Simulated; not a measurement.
The numbers below are computed, except where a source is named.
Ar+, configuration [Ne] 3s2 3p5 (the NIST ground configuration). Level of theory: scalar-relativistic Kohn-Sham, PBE, spin-unpolarised, spherical densities, finite nucleus; Fermi nuclear charge, rms radius 3.4274 fm (a radial shooting solver on a logarithmic mesh with Libxc functionals).

Unscreened Slater integrals over Kohn-Sham orbitals (cm^-1).

| integral | value |
|---|---|
| F0(3p,3p) | 128010 |
| F2(3p,3p) | 64059 |
| F0(3p,3s) | 135620 |
| G1(3p,3s) | 89573 |
| F0(3p,2p) | 175350 |
| F2(3p,2p) | 30093 |
| G0(3p,2p) | 11832 |
| G2(3p,2p) | 11938 |
| F0(3p,2s) | 173090 |
| G1(3p,2s) | 9060.4 |
| F0(3s,3s) | 144670 |
| F0(3s,2p) | 192850 |
| G1(3s,2p) | 14472 |
| F0(3s,2s) | 190880 |
| G0(3s,2s) | 11594 |
| F0(2p,2p) | 534250 |
| F2(2p,2p) | 248560 |
| F0(2p,2s) | 501770 |
| G1(2p,2s) | 295550 |
| F0(2s,2s) | 480350 |

Derived for the open shells (J is the average intra-shell exchange parameter used in DFT+U). 3p: J = F2/5 = 12810 cm^-1.

The run behind this took 0.09 s on one thread (processor not recorded).
